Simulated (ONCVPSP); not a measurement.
**Pseudopotential generation for Cu: ONCV, PBEsol, fully relativistic.**

* Element: copper
* Generator: ONCVPSP 4.0.1
* Type: optimised norm-conserving Vanderbilt (ONCV)
* Functional: PBEsol
* Relativity: fully relativistic
* Frozen core: [Ar]
* Valence charge: 11
* Reference configuration: 3d10 (charge +1)
* Partial waves: s scattering state at 0.08 Ha: rc 1.00 bohr, ncon 4, nbas 8, qcut 7.5 1/bohr, 2 projectors, debl 2.4 Ha; p scattering state at 0.21 Ha: rc 1.05 bohr, ncon 4, nbas 8, qcut 7.7 1/bohr, 2 projectors, debl 1.9 Ha; 3d: rc 0.90 bohr, ncon 4, nbas 8, qcut 17.8 1/bohr, local
* Local potential: the d channel
* Core correction: Teter function, fcfact 3.5, rcfact 1.15

Open shells are filled in proportion to 2j + 1.

(1) Is a potential produced?

Answers

(1) No. ONCVPSP 4.0.1 stopped with "ERROR pspot: first pseudo wave function has node, program will stop": the optimised pseudo-wave of the first projector has a node, so the radial equation cannot be inverted for a potential. It happened in the s channel.

Time and hardware: the ONCVPSP run behind this lasted 0.39 s of wall time on one thread (processor not recorded).
